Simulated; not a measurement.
Reaction (redistribution): `[CH3][AlH][O][SiH2]O` + `BC(=C)C[SiH3]` → `B[C](=C)[AlH][CH3]` + `O[SiH2]OC[SiH3]`

Gas-phase electronic energies from the program, PBE0-D4/def2-TZVP geometries. CCSD(T)/CBS is the MP2 limit (def2-TZVPP, def2-QZVPP) plus CCSD(T) − MP2 in def2-TZVPP, frozen cores. Functionals use def2-TZVPP. B3LYP here is the variant with VWN-RPA as its local correlation; programs differ in this. One conformer a species, not always the lowest.

**Question.** Is it downhill or uphill in electronic energy at CCSD(T)/CBS, and by how much? (Estimate.)

**Answer.** The calculation gave: Uphill: ΔE = +249.4 kJ/mol.

**Question.** What do these levels give: r2SCAN-D4, PBE0-D4, ωB97X-V, r2SCAN, PBE0, B3LYP, HF/def2-TZVPP, SCS-MP2/def2-TZVPP, CCSD/def2-TZVPP, HF/CBS(def2), MP2/CBS(def2), CCSD/CBS(def2)? (Estimate.)

**Answer.** The program gave: r2SCAN-D4 248.9, PBE0-D4 240.8, ωB97X-V 240.9, r2SCAN 248.7, PBE0 240.2, B3LYP 242.3, HF/def2-TZVPP 246.9, SCS-MP2/def2-TZVPP 253.4, CCSD/def2-TZVPP 249.1, HF/CBS(def2) 248.4, MP2/CBS(def2) 259.7, CCSD/CBS(def2) 250.6 kJ/mol.

Largest T1 diagnostic among the species: 0.012.

From PBE to PBE0 (25 % exact exchange), in def2-TZVPP and without D4, ΔE moves by +5.9 kJ/mol.

Wall-clock times of runs on species here (12 to 14 atoms): PBE0-D4/def2-TZVPP single point (4 runs), 2.1 to 3.7 s each; PBE0-D4/def2-TZVP vibrational analysis (2 runs), 2.3 to 3.2 min each. They ran on 4 threads of various Arm Neoverse and Intel Xeon processors. The hosts were shared with other jobs. The program was a development build.
